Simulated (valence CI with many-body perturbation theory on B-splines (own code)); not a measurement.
**Cf⁸⁴⁺: what the settings do**

Computed by configuration interaction combined with many-body perturbation theory (CI+MBPT): four valence electrons over a frozen Dirac-Fock core [Ne], radial functions for each j: 6 s, 6 p, 5 d, 3 f, 1 g, with the one-electron correlation potential Σ1, the two-electron term Σ2, the three-electron term Σ3, Breit, model QED; selected CI, second order for the rest, scaled by the run's own slope (own B-spline code, finite nucleus).

The last digits are not significant, and no measured levels were compared; by estimate large intervals hold to a few tenths of a per cent, small ones and those within an open d or f shell to about a per cent.

The reference run has the lowest level (3s^2 3p1/2^2) J=0 and an ionisation energy of 13450.1 eV. Its largest variational space holds 9981 state functions.

Levels are named by their leading jj configuration (3d3/2^4 stands for four electrons in 3d with j = 3/2), which in mixed levels can hold well under half, so a name can repeat and another be missing.

Changed runs:
A. screening of Σ1 on → off
B. highest l with Σ1, explicit Σ2 and valence Breit (higher l get mean screening factors) 3 → 0
C. QED terms on → off
D. closed core [Ne] → [Ne] 3s1 (bad on purpose)

Excitation energies of the reference run in cm⁻¹, and shifts in cm⁻¹:

```csv
Level,Reference,A,B,C
(3s^2 3p1/2 3p3/2) J=1,11534500,+25,+1706,-3366
(3s^2 3p1/2 3p3/2) J=2,11631800,+25,+12315,-3276
(3s 3p1/2^2 3p3/2) J=2,13742900,+7.7,-10798,+94146
(3s 3p1/2^2 3p3/2) J=1,13999000,+14,-12745,+73996
(3s^2 3p1/2 3d3/2) J=2,14071300,+30,+11880,+25850
(3s^2 3p1/2 3d3/2) J=1,14674700,+24,+3205,+46769
(3s 3p1/2^2 3d3/2) J=1,16336500,+13,-22877,+123790
(3s 3p1/2^2 3d3/2) J=2,16428000,+13,-14484,+123734
(3s^2 3p1/2 3d5/2) J=2,16697900,+57,-338,+19018
(3s^2 3p1/2 3d5/2) J=3,16727100,+58,+14945,+18379
(3s 3p1/2^2 3d5/2) J=3,18911200,+40,-10611,+118279
(3s 3p1/2^2 3d5/2) J=2,19080900,+40,-17673,+118440
Ionisation energy (eV),13450.1,+0.0093,+9.0,+2.4
```

Run D: It gave no result: the perturbation theory needs a core of closed shells. The program said: "the core must hold closed shells only".

Time and hardware: 4 of the runs behind this needed 8.3 to 14 s of wall time each, on one thread of Arm Neoverse V1. The hosts were shared with other jobs.
